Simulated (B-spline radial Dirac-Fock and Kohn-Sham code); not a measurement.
These are calculated numbers from an atomic code on a B-spline grid; the model is Dirac-Fock ΔSCF + Breit + QED. Correlation energy is missing from these numbers.

**Question.** Identify the element and charge state from the binding energies below (tabulated ground configuration; the least bound level is included).

```csv
level,binding energy (eV)
L1,29348.9
M1,8385.1
M3,6498.6
N1,2938.0
N7,1501.7
O2,1214.8
"O4,5",944.6
```

**Answer.** Md³¹⁺: Z = 101 with 70 electrons, [Xe] 4f14 5d2.

**Question.** Identify the element and charge state from the binding energies below (tabulated ground configuration; the least bound level is included).

| level | binding energy (eV) |
| --- | --- |
| 1s | 28692.1 |
| 2s | 5902.5 |
| 2p1/2 | 5624.9 |
| 2p3/2 | 5429.1 |
| 3s | 2280.5 |
| 3p | 2163.0 |

**Answer.** Cd³⁴⁺: Z = 48 with 14 electrons, [Ne] 3s2 3p2. The hydrogen-like estimate √(E/Ry) = 45.9 for the K level lies 2.1 below Z (screening lowers it, relativity raises it); the outermost level, at 2163.0 eV, fixes the charge.

**Question.** Identify the element and charge state from the binding energies below (tabulated ground configuration; the least bound level is included).

| level | binding energy (eV) |
| --- | --- |
| 1s | 198408.4 |
| 2s | 51026.8 |
| 2p | 43751.5 |

**Answer.** Ds¹⁰⁵⁺: Z = 110 with 5 electrons, [He] 2s2 2p1. The hydrogen-like estimate √(E/Ry) = 120.8 for the K level lies 10.8 above Z (screening lowers it, relativity raises it); the outermost level, at 43751.5 eV, fixes the charge.
